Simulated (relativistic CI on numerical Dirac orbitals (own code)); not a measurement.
Sensitivity of the levels of Md24+ to α and to the nuclear radius

Computed by Dirac-Coulomb-Breit CI, orbitals from a KLI potential per configuration, derivatives by finite differences, unscaled Slater integrals, QED left out (own radial code, finite nucleus).

Configuration list (outside the closed core [Kr] 4d10 4f14): 5s²5p⁶5d⁹, 5s²5p⁶5d⁸5f, 5s²5p⁵5d¹⁰, 5s²5p⁶5d⁸6s, 5s5p⁶5d¹⁰, 5s²5p⁵5d⁹5f, 5s²5p⁶5d⁸6p, 5s²5p⁶5d⁷6s². Levels of other configurations are missing.

With x = (α/α₀)² − 1 an excitation energy changes as ω = ω₀ + qx; K = 2q/ω₀ is the relative enhancement. Terms are leading LS components, so labels can repeat. The field-shift factor is F = δν/δ⟨r²⟩ for the transition from the lowest level.

Lowest level 5s²5p⁶5d⁹ ²D5/2.

| Level | ω₀ (cm⁻¹) | q (cm⁻¹) | F (GHz/fm²) |
| --- | --- | --- | --- |
| 5s²5p⁶5d⁹ ²D3/2 | 148990 | 150600 | 26.6 |
| 5s²5p⁵5d¹⁰ ²P°3/2 | 1173741 | 135300 | 113 |
| 5s²5p⁶5d⁸5f ⁴F°5/2 | 1199539 | -12610 | 106 |
| 5s²5p⁶5d⁸5f ⁴F°7/2 | 1206735 | -8064 | 108 |
| 5s²5p⁶5d⁸6s ⁴F9/2 | 1209643 | -759300 | 3370 |
| 5s²5p⁶5d⁸5f ⁴D°3/2 | 1214130 | 15560 | 110 |
| 5s²5p⁶5d⁸5f ⁴G°9/2 | 1223719 | -6386 | 109 |
| 5s²5p⁶5d⁸5f ²I°13/2 | 1223804 | -13220 | 107 |
| 5s²5p⁶5d⁸5f ²F°5/2 | 1224491 | -7042 | 109 |
| 5s²5p⁶5d⁸6s ²F7/2 | 1224921 | -748200 | 3320 |
| 5s²5p⁶5d⁸5f ⁴H°11/2 | 1232615 | -9591 | 108 |
| 5s²5p⁶5d⁸6s ²D5/2 | 1232956 | -758000 | 3360 |
| 5s²5p⁶5d⁸6s ²D3/2 | 1239982 | -751800 | 3340 |

At this charge energies of transitions that change n are usually good to better than 1 %, and those within a shell (Δn = 0) to a few per cent.

Q: Which transition from the lowest level has the largest |K|?

A: 5s²5p⁶5d⁹ ²D3/2 at 148990 cm⁻¹, K = 2.02.
